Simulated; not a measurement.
`C[Se][AlH][OH]` + `C[Se][SiH2]S` → `C[Se][SiH2][Se]C` + `[OH][AlH][SH]`  (redistribution)

Computed with an electronic-structure code on PBE0-D4/def2-TZVP structures; ΔE is electronic, products minus reactants. CBS: MP2 limit from def2 TZ/QZ plus the TZ coupled-cluster correction, frozen cores. For Se outer-core shells are correlated without core-valence functions, which leaves a few kJ/mol of doubt a bond. Scalar relativity is left out up to krypton. One conformer a species, not always the lowest.

| species | CCSD/CBS(def2) energy (Eh) |
| --- | --- |
| `C[Se][AlH][OH]` | -2759.02198 |
| `C[Se][SiH2]S` | -3129.24168 |
| `C[Se][SiH2][Se]C` | -5171.41709 |
| `[OH][AlH][SH]` | -716.84665 |

Question: Work out ΔE.

Answer: ΔE = (-5171.41709) + (-716.84665) − (-2759.02198) − (-3129.24168) = -0.00008 Eh = -0.1 kcal/mol. CCSD(T)/CBS gives -0.1 kcal/mol.

Largest T1 diagnostic among the species: 0.012.

Wall-clock time of a run on species here: PBE0-D4/def2-TZVP vibrational analysis, 43 s. It ran on 2 threads (processor not recorded). Development build of the program.
